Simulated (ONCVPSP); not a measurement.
Wu-Cohen ONCV dataset for Th, scalar-relativistic all-electron reference.

The input file (ONCVPSP 4.0.1):

```
# ATOM AND REFERENCE CONFIGURATION
# atsym  z   nc   nv     iexc    psfile
  Th 90.00   13    4  -118130      upf
#
#   n    l    f
    1    0    2.00
    2    0    2.00
    2    1    6.00
    3    0    2.00
    3    1    6.00
    3    2   10.00
    4    0    2.00
    4    1    6.00
    4    2   10.00
    4    3   14.00
    5    0    2.00
    5    1    6.00
    5    2   10.00
    6    0    2.00
    6    1    6.00
    6    2    2.00
    7    0    1.00
#
# PSEUDOPOTENTIAL AND OPTIMIZATION
# lmax
    3
#
#   l,   rc,      ep,       ncon, nbas, qcut
    0    2.45    0.00    4    7    5.20
    1    2.85    0.00    4    9    5.50
    2    4.00    0.00    5   10    3.80
    3    4.00    0.11    4    7    3.10
#
# LOCAL POTENTIAL
# lloc, lpopt,  rc(5),   dvloc0
    4    5    2.35    0.00
#
# VANDERBILT-KLEINMAN-BYLANDER PROJECTORs
# l, nproj, debl
    0    2    0.80
    1    2    2.90
    2    2    3.20
    3    2    3.80
#
# MODEL CORE CHARGE
# icmod, fcfact, rcfact
    1    0.55    0.00
#
# LOG DERIVATIVE ANALYSIS
# epsh1, epsh2, depsh
   -3.00    5.00    0.02
#
# OUTPUT GRID
# rlmax, drl
    6.00    0.01
#
# TEST CONFIGURATIONS
# ncnf
    4
# nvcnf
#   n    l    f
    4
    6    0    2.00
    6    1    6.00
    6    2    2.00
    7    0    2.00
#
    4
    6    0    2.00
    6    1    6.00
    6    2    2.00
    7    0    0.00
#
    4
    6    0    2.00
    6    1    6.00
    6    2    1.00
    7    0    0.00
#
    4
    6    0    2.00
    6    1    5.00
    6    2    2.00
    7    0    2.00
#
```

Command:

```bash
oncvpsp.x < Th.dat > Th.out
```

Output (shortened: citation, most of the input echo, consistency checks and plot data are left out):

```
ONCVPSP  (Optimized Norm-Conservinng Vanderbilt PSeudopotential)
scalar-relativistic version 4.0.1

#   n    l    f        energy (Ha)
    1    0    2.00    -4.0446822E+03
    2    0    2.00    -7.5018410E+02
    2    1    6.00    -6.2756047E+02
    3    0    2.00    -1.8818140E+02
    3    1    6.00    -1.5396293E+02
    3    2   10.00    -1.2334016E+02
    4    0    2.00    -4.7474248E+01
    4    1    6.00    -3.6291680E+01
    4    2   10.00    -2.4719313E+01
    4    3   14.00    -1.2329120E+01
    5    0    2.00    -1.0632050E+01
    5    1    6.00    -7.2238604E+00
    5    2   10.00    -3.5611140E+00
    6    0    2.00    -1.9096765E+00
    6    1    6.00    -1.0785151E+00
    6    2    2.00    -3.1906405E-01
    7    0    1.00    -3.4912896E-01

Reference configufation results
  iterations    26
  all-electron total energy (Ha)   -2.64457744D+04

Begin loop to  construct optimized pseudo wave functions
and semi-local pseudopoentials for all angular momenta

Calculating optimized projector #   1

 for l=   0

    Fraction of norm inside rc  0.956334
    Optimizing pswf for qcut=   5.20 a_B^-1,  ecut=  13.54 Ha
    Residual kinetic energy error=  1.55D-06 Ha

    Energy error per electron        Cutoff
         Ha          eV             Ha
         0.01000     0.27211        7.01
         0.00100     0.02721        9.32
         0.00010     0.00272       10.95
         0.00001     0.00027       12.41

Calculating optimized projector #   2

 for l=   0

    Fraction of norm inside rc  0.107107
    Optimizing pswf for qcut=   5.20 a_B^-1,  ecut=  13.54 Ha
    Residual kinetic energy error=  4.66D-06 Ha

    Energy error per electron        Cutoff
         Ha          eV             Ha
         0.01000     0.27211        6.40
         0.00100     0.02721        9.23
         0.00010     0.00272       11.22
         0.00001     0.00027       13.37

   Wellstate for l =  1  n =  9
     eigenvalue =   1.8215
     asymptotic potential =   2.3215
     half-point radius =  5.1275

Calculating optimized projector #   1

 for l=   1

    Fraction of norm inside rc  0.929092
    Optimizing pswf for qcut=   5.49 a_B^-1,  ecut=  15.09 Ha
    Residual kinetic energy error=  2.09D-08 Ha

    Energy error per electron        Cutoff
         Ha          eV             Ha
         0.01000     0.27211        3.35
         0.00100     0.02721        7.75
         0.00010     0.00272       10.20
         0.00001     0.00027       11.85

Calculating optimized projector #   2

 for l=   1

    Fraction of norm inside rc  0.159367
    Optimizing pswf for qcut=   5.49 a_B^-1,  ecut=  15.09 Ha
    Residual kinetic energy error=  1.47D-06 Ha

    Energy error per electron        Cutoff
         Ha          eV             Ha
         0.01000     0.27211        6.16
         0.00100     0.02721       10.36
         0.00010     0.00272       12.57
         0.00001     0.00027       13.92

   Wellstate for l =  2  n = 11
     eigenvalue =   2.8809
     asymptotic potential =   3.3809
     half-point radius =  7.0444

Calculating optimized projector #   1

 for l=   2

    Fraction of norm inside rc  0.848385
    Optimizing pswf for qcut=   3.80 a_B^-1,  ecut=   7.23 Ha
    Residual kinetic energy error=  1.44D-07 Ha

    Energy error per electron        Cutoff
         Ha          eV             Ha
         0.01000     0.27211        3.24
         0.00100     0.02721        4.43
         0.00010     0.00272        5.28
         0.00001     0.00027        6.18

Calculating optimized projector #   2

 for l=   2

    Fraction of norm inside rc  0.179354
    Optimizing pswf for qcut=   3.80 a_B^-1,  ecut=   7.23 Ha
    Residual kinetic energy error=  1.36D-04 Ha

    Energy error per electron        Cutoff
         Ha          eV             Ha
         0.01000     0.27211        5.08
         0.00100     0.02721        5.77
         0.00010     0.00272        7.81
         0.00001     0.00027       16.10

WARNING wellstate: localized bound state found for n= 5 l= 3
WARNING this state with energy -0.36042354
WARNING will be used for the first projector

   Wellstate for l =  3  n = 11
     eigenvalue =   3.4396
     asymptotic potential =   3.9396
     half-point radius =  7.0769

Calculating optimized projector #   1

 for l=   3

    Fraction of norm inside rc  0.988466
    Optimizing pswf for qcut=   3.10 a_B^-1,  ecut=   4.81 Ha
    Residual kinetic energy error=  1.56D-02 Ha

    Energy error per electron        Cutoff
         Ha          eV             Ha
         0.01000     0.27211        5.90
         0.00100     0.02721       11.85
         0.00010     0.00272       15.14
         0.00001     0.00027       23.04

Calculating optimized projector #   2

 for l=   3

    Fraction of norm inside rc  0.167957
    Optimizing pswf for qcut=   3.10 a_B^-1,  ecut=   4.81 Ha
    Residual kinetic energy error=  7.98D-02 Ha

    Energy error per electron        Cutoff
         Ha          eV             Ha
         0.01000     0.27211        5.64
         0.00100     0.02721       12.84
         0.00010     0.00272       16.26
         0.00001     0.00027       20.13

Construct Vanderbilt / Kleinmman-Bylander projectors

B matrix Hermiticity error, ll=   0
   1   2    1.6424E-04

  Orthonormal projector coefficients  7.2229E+01  1.2919E+00

B matrix Hermiticity error, ll=   1
   1   2    2.3773E-04

  Orthonormal projector coefficients  3.1446E+00  4.8889E-01

B matrix Hermiticity error, ll=   2
   1   2    1.3711E-04

  Orthonormal projector coefficients  2.2080E+00  3.9844E-01

B matrix Hermiticity error, ll=   3
   1   2   -2.9173E-04

  Orthonormal projector coefficients  1.7807E+00 -1.2895E+00

Model core correction analysis
  based on d2Exc/dn_idn_j

d2excae - all-electron derivatives

   -2.298898D-02   -1.865045D-02   -6.448936D-03   -2.023247D-03
   -1.865097D-02   -1.998764D-02   -1.137562D-02   -3.716857D-03
   -6.466651D-03   -1.151088D-02   -1.655565D-02   -1.251797D-02
   -2.063353D-03   -4.055492D-03   -1.359021D-02   -1.618463D-02

d2excps - pseudofunction derivatives with no core correction

   -3.630394D-02   -2.574320D-02   -8.432046D-03   -3.785434D-03
   -2.574497D-02   -2.344731D-02   -1.236884D-02   -4.654190D-03
   -8.450122D-03   -1.250421D-02   -1.674720D-02   -1.266281D-02
   -3.826113D-03   -4.992872D-03   -1.373509D-02   -1.637156D-02

rms 2nd derivative error    4.386150E-03

Polynomial model core charge

d2excps - pseudofunction derivatives with core correction

   -2.061459D-02   -1.786619D-02   -7.210666D-03   -1.828002D-03
   -1.786665D-02   -1.907601D-02   -1.162466D-02   -3.738908D-03
   -7.228419D-03   -1.175991D-02   -1.662809D-02   -1.256846D-02
   -1.868097D-03   -4.077501D-03   -1.364070D-02   -1.613915D-02

rms 2nd derivative error    7.530447E-04

Pseudoatom total energy  -36.089342

Diagnostic tests using Vanderbilt-Kleinman-Bylander pseudopotentials
  1 or more projectors used as specified by nproj input data

   l    rcore       rmatch      e in        delta e   norm test  slope test

   0   2.4554981   2.5300523  -1.9096765   0.0000057   0.9999519   0.9999481
   0   2.4554981   2.5300523  -0.3491290   0.0000027   1.0000580   1.0000451

   1   2.8516034   2.9381842  -1.0785151  -0.0000000   1.0000670   1.0000678
   1   2.8516034   2.9381842   1.8214849   0.0000069   1.0001697   1.0001697

   2   4.0102737   4.1320343  -0.3190640  -0.0000001   1.0000330   1.0000366
   2   4.0102737   4.1320343   2.8809359   0.0000267   1.0001310   1.0001310

   3   4.0102737   4.1320343  -0.3604235   0.0000000   0.9994704   0.9994734
run_diag: lschvkbbe ERROR   2   7   3  60  3.43957645E+00  3.83353410E+00
   3   4.0102737   4.1320343   3.4395765   0.3939576   0.8218355   0.0389067

 Testing for bound ghosts
   n   l    E NL Schr. Eq   E Basis Diag.   E Cutoff

   1   0       -1.909671       -1.909671     31.66
   2   0       -0.349126       -0.341575     31.66

   2   1       -1.078515       -1.078515     48.84

   3   2       -0.319064       -0.319060     34.53

   4   3       -0.360423       -0.360392     18.56

 Testing for highly-localized positive-energy ghosts
       l    <radius>/rc     E Basis Diag.   E Cutoff

       0        0.316532       73.465903     31.66  WARNING - GHOST(+)

Test configuration 0

   n   l     f        eae           eps        diff
   1   0  2.0000-4044.68224243
   2   0  2.0000 -750.18409580
   2   1  6.0000 -627.56046959
   3   0  2.0000 -188.18140061
   3   1  6.0000 -153.96293104
   3   2 10.0000 -123.34016106
   4   0  2.0000  -47.47424839
   4   1  6.0000  -36.29168043
   4   2 10.0000  -24.71931316
   4   3 14.0000  -12.32912039
   5   0  2.0000  -10.63204996
   5   1  6.0000   -7.22386038
   5   2 10.0000   -3.56111397
   6   0  2.0000   -1.90967651   -1.90967079    5.72D-06
   6   1  6.0000   -1.07851512   -1.07851517   -4.15D-08
   6   2  2.0000   -0.31906405   -0.31906419   -1.42D-07
   7   0  1.0000   -0.34912896   -0.34912625    2.71D-06

    Total energies and differences
      AE_ref= -2.64457744D+04  AE_tst= -2.64457744D+04  dif=  0.00D+00
      PS_ref= -3.60893418D+01  PS_tst= -3.60893418D+01  dif=  0.00D+00
      PSP excitation error=  0.00D+00

Test configuration 1

   n   l     f        eae           eps        diff
   1   0  2.0000-4044.45831367
   2   0  2.0000 -749.96101054
   2   1  6.0000 -627.33738350
   3   0  2.0000 -187.95823909
   3   1  6.0000 -153.73976870
   3   2 10.0000 -123.11705601
   4   0  2.0000  -47.25105670
   4   1  6.0000  -36.06850295
   4   2 10.0000  -24.49616165
   4   3 14.0000  -12.10596553
   5   0  2.0000  -10.40909749
   5   1  6.0000   -7.00101845
   5   2 10.0000   -3.33857423
   6   0  2.0000   -1.68783514   -1.68686566    9.69D-04
   6   1  6.0000   -0.85719885   -0.85694551    2.53D-04
   6   2  2.0000   -0.11390967   -0.11401936   -1.10D-04
   7   0  2.0000   -0.16369995   -0.16359844    1.02D-04

    Total energies and differences
      AE_ref= -2.64457744D+04  AE_tst= -2.64460292D+04  dif= -2.55D-01
      PS_ref= -3.60893418D+01  PS_tst= -3.63442369D+01  dif= -2.55D-01
      PSP excitation error=  2.34D-05

Test configuration 2

   n   l     f        eae           eps        diff
   1   0  2.0000-4044.93999785
   2   0  2.0000 -750.44075103
   2   1  6.0000 -627.81711956
   3   0  2.0000 -188.43809100
   3   1  6.0000 -154.21961861
   3   2 10.0000 -123.59678741
   4   0  2.0000  -47.73088336
   4   1  6.0000  -36.54828148
   4   2 10.0000  -24.97587111
   4   3 14.0000  -12.58567815
   5   0  2.0000  -10.88809159
   5   1  6.0000   -7.47966161
   5   2 10.0000   -3.81636069
   6   0  2.0000   -2.16314690   -2.16447631   -1.33D-03
   6   1  6.0000   -1.32973052   -1.33013750   -4.07D-04
   6   2  2.0000   -0.54690458   -0.54679176    1.13D-04

    Total energies and differences
      AE_ref= -2.64457744D+04  AE_tst= -2.64453269D+04  dif=  4.47D-01
      PS_ref= -3.60893418D+01  PS_tst= -3.56416566D+01  dif=  4.48D-01
      PSP excitation error= -2.55D-04

Test configuration 3

   n   l     f        eae           eps        diff
   1   0  2.0000-4045.29715684
   2   0  2.0000 -750.79966345
   2   1  6.0000 -628.17598446
   3   0  2.0000 -188.79617097
   3   1  6.0000 -154.57766190
   3   2 10.0000 -123.95508081
   4   0  2.0000  -48.08797526
   4   1  6.0000  -36.90525700
   4   2 10.0000  -25.33281220
   4   3 14.0000  -12.94256470
   5   0  2.0000  -11.24296601
   5   1  6.0000   -7.83384751
   5   2 10.0000   -4.16953414
   6   0  2.0000   -2.50856509   -2.50804883    5.16D-04
   6   1  6.0000   -1.66363815   -1.66347112    1.67D-04
   6   2  1.0000   -0.83971870   -0.83958658    1.32D-04

    Total energies and differences
      AE_ref= -2.64457744D+04  AE_tst= -2.64446361D+04  dif=  1.14D+00
      PS_ref= -3.60893418D+01  PS_tst= -3.49508375D+01  dif=  1.14D+00
      PSP excitation error= -1.95D-04

Test configuration 4

   n   l     f        eae           eps        diff
   1   0  2.0000-4044.84851127
   2   0  2.0000 -750.34669585
   2   1  6.0000 -627.72336831
   3   0  2.0000 -188.34231170
   3   1  6.0000 -154.12385085
   3   2 10.0000 -123.50102704
   4   0  2.0000  -47.63381323
   4   1  6.0000  -36.45107253
   4   2 10.0000  -24.87852851
   4   3 14.0000  -12.48823818
   5   0  2.0000  -10.78765252
   5   1  6.0000   -7.37836393
   5   2 10.0000   -3.71276070
   6   0  2.0000   -2.03576810   -2.03969716   -3.93D-03
   6   1  5.0000   -1.18486188   -1.18779761   -2.94D-03
   6   2  2.0000   -0.38383468   -0.38364848    1.86D-04
   7   0  2.0000   -0.39064648   -0.39080258   -1.56D-04

    Total energies and differences
      AE_ref= -2.64457744D+04  AE_tst= -2.64450135D+04  dif=  7.61D-01
      PS_ref= -3.60893418D+01  PS_tst= -3.53263471D+01  dif=  7.63D-01
      PSP excitation error= -2.14D-03
```

The run took about 6.7 s on one core of a shared server CPU.
